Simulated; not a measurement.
Reactions of C2H5FZn (`C[CH2][Zn][F]`).

Program: an electronic-structure code. Geometries: PBE0-D4/def2-TZVP. ΔE: electronic, gas phase. CCSD(T)/CBS is the MP2 limit (def2-TZVPP, def2-QZVPP) plus CCSD(T) − MP2 in def2-TZVPP, frozen cores. This one scheme is used for every species. Triplets are unrestricted, without spin–orbit coupling. def2 core potentials past Kr. For Ge, In outer-core shells are correlated without core-valence functions, which leaves a few kJ/mol of doubt a bond. Scalar relativity is left out up to krypton. One conformer a species, not always the lowest.

```
                                                                     reaction  HF/CBS(def2) (kJ/mol)  CCSD(T)/CBS(def2) (kJ/mol)
                              `C[CH2][Zn][F]` + NH₃ → `C[CH2][Zn][NH2]` + H–F                     94                          71
                               `C[CH2][Zn][F]` + H₂S → `C[CH2][Zn][SH]` + H–F                     -1                         -14
`C[CH2][Zn][F]` + `[CH3][In]([OH])[Cl]` → `CC[O][In]([CH3])[Cl]` + `[F][ZnH]`                     33                          51
         `C[CH2][Zn][F]` + `C[SiH](F)C#N` → `C[Si](C)(F)C#N` + `[CH3][Zn][F]`                    -71                         -76
                               `C[CH2][Zn][F]` + `CCN` → `CCNCC` + `[F][ZnH]`                     23                          38
 `C[CH2][Zn][F]` + `[CH2]1[SiH2][GeH2]1` → `[F][Zn][GeH]1[CH2][SiH2]1` + `CC`                   -108                        -100
                                `C[CH2][Zn][F]` + H₂S → `[F][Zn][CH2]S` + CH₄                     -1                          -1
                               `C[CH2][Zn][F]` + HCl → `C[CH2][Zn][Cl]` + H–F                    -65                         -61
                         `C[CH2][Zn][F]` → `[CH3][Zn][F]` + `[CH2]` (triplet)                    269                         416
                                            `C[CH2][Zn][F]` → `C[CH](F)[ZnH]`                    182                         189
```

Largest T1 diagnostic: 0.018, for `[F][ZnH]`.

Wall-clock times of runs on species here (2 to 16 atoms): PBE0-D4/def2-TZVPP single point (23 runs), 0.15 to 7.5 s each on 2 to 4 threads, plus one NVIDIA H100 GPU for 2 of the runs; PBE0-D4/def2-TZVP vibrational analysis (21 runs), 1.2 s to 7.7 min each on 2 to 4 threads, plus one NVIDIA H100 GPU for one of the runs. They ran on various AMD EPYC, Arm Neoverse and Intel Xeon processors (where recorded). Some hosts and some GPUs were shared, so the times are rough. The program was a development build.
